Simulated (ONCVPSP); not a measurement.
## Pseudopotential generation for Tb (Z = 65): ONCV, Wu-Cohen, scalar-relativistic.

```
Element                 : terbium
Generator               : ONCVPSP 4.0.1
Type                    : optimised norm-conserving Vanderbilt (ONCV)
Functional              : Wu-Cohen
Relativity              : scalar-relativistic
Frozen core             : [Kr] 4d10 5s2
Valence charge          : 17
Reference configuration : 4f9 5p6 6s2
Partial waves           : 6s: rc 3.10 bohr, ncon 4, nbas 8, qcut 2.4 1/bohr, 2 projectors, debl 2.3 Ha; 5p: rc 1.75 bohr, ncon 4, nbas 8, qcut 5.2 1/bohr, 2 projectors, debl 1.6 Ha; d scattering state at 0.44 Ha: rc 2.85 bohr, ncon 3, nbas 7, qcut 3.9 1/bohr, 2 projectors, debl 2.1 Ha; 4f: rc 0.80 bohr, ncon 5, nbas 9, qcut 19.8 1/bohr, 1 projector
Local potential         : polynomial inside 0.75 bohr (lpopt 5, dvloc0 3 Ha)
Core correction         : Teter function, fcfact 5.75, rcfact 1.05
```

(1) Does this generation succeed?

Answers

(1) No. ONCVPSP 4.0.1 stopped with "sratom123: lschfb convergence ERROR n,l,iter= 4 3 4": the all-electron bound-state solver failed for one shell.

Time and hardware: the ONCVPSP run behind this lasted 0.06 s of wall time on one thread (processor not recorded).
